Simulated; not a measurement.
Bh V, configuration [Rn] 5f14 6d2.5 7d0.5 (fractional occupations, a model configuration). All-electron calculation, Dirac Kohn-Sham, PBE, spin-unpolarised, spherical densities, point nucleus; open shells fill j = l - 1/2 first. Program: a radial shooting solver on a logarithmic mesh with Libxc functionals.

Normalised radial functions P(r) = r R(r) (large component), r in bohr:

r	6p1/2	5f7/2	6d3/2
0.0006462	0.0235	0.0000	0.0000
0.0007645	0.0265	0.0000	0.0000
0.0008971	0.0297	0.0000	0.0001
0.001053	0.0335	0.0000	0.0001
0.001235	0.0378	0.0000	0.0001
0.00145	0.0427	0.0000	0.0001
0.001715	0.0486	0.0000	0.0002
0.002013	0.0552	0.0000	0.0003
0.002362	0.0628	0.0000	0.0004
0.002772	0.0716	0.0000	0.0006
0.003253	0.0817	0.0000	0.0008
0.003848	0.0940	0.0000	0.0012
0.004515	0.1073	0.0000	0.0017
0.005299	0.1222	0.0000	0.0024
0.006218	0.1388	0.0001	0.0035
0.007355	0.1577	0.0001	0.0051
0.008632	0.1766	0.0002	0.0073
0.01013	0.1954	0.0004	0.0104
0.01189	0.2127	0.0006	0.0148
0.01395	0.2264	0.0012	0.0210
0.0165	0.2338	0.0021	0.0299
0.01936	0.2304	0.0037	0.0414
0.02272	0.2127	0.0063	0.0565
0.02667	0.1766	0.0107	0.0758
0.03129	0.1192	0.0180	0.0993
0.03702	0.0357	0.0304	0.1278
0.04344	-0.0615	0.0490	0.1567
0.05098	-0.1649	0.0772	0.1836
0.05983	-0.2564	0.1182	0.2027
0.07021	-0.3118	0.1754	0.2063
0.08305	-0.3038	0.2552	0.1841
0.09746	-0.2155	0.3492	0.1313
0.1144	-0.0517	0.4548	0.0463
0.1342	0.1552	0.5584	-0.0623
0.1575	0.3433	0.6386	-0.1739
0.1863	0.4371	0.6669	-0.2606
0.2186	0.3655	0.6102	-0.2792
0.2566	0.1301	0.4510	-0.2123
0.3011	-0.2015	0.1877	-0.0628
0.3533	-0.5003	-0.1551	0.1341
0.418	-0.6264	-0.5455	0.3241
0.4905	-0.4823	-0.8777	0.4178
0.5756	-0.1041	-1.1086	0.3786
0.6755	0.3844	-1.2028	0.2028
0.7927	0.8213	-1.1622	-0.0687
0.9377	1.0892	-1.0099	-0.3840
1.1	1.1194	-0.8082	-0.6433
1.291	0.9690	-0.5952	-0.8128
1.515	0.7216	-0.4028	-0.8702
1.793	0.4520	-0.2422	-0.8148
2.104	0.2472	-0.1342	-0.6799
2.469	0.1143	-0.0660	-0.5057
2.897	0.0438	-0.0283	-0.3324
3.4	0.0135	-0.0103	-0.1899
4.022	0.0030	-0.0029	-0.0890
4.719	0.0005	-0.0007	-0.0356
5.538	0.0001	-0.0001	-0.0114
6.499	0.0000	0.0000	-0.0028
7.627	0.0000	0.0000	-0.0005
9.022	0.0000	0.0000	-0.0001
10.59	0.0000	0.0000	0.0000
12.42	0.0000	0.0000	0.0000

6p1/2: eigenvalue -109.60 eV, 4 radial nodes at r = 0.0394, 0.119, 0.274, 0.596 bohr, <r> = 1.14 bohr, 90 % of the charge inside 1.62 bohr. 5f7/2: eigenvalue -78.004 eV, 1 radial node at r = 0.330 bohr, <r> = 0.839 bohr, 90 % of the charge inside 1.29 bohr. 6d3/2: eigenvalue -45.594 eV, 3 radial nodes at r = 0.123, 0.318, 0.764 bohr, <r> = 1.76 bohr, 90 % of the charge inside 2.57 bohr.

Time and hardware: the run behind this needed 0.24 s of wall time on one thread of Arm Neoverse V2. The host was shared with other jobs.
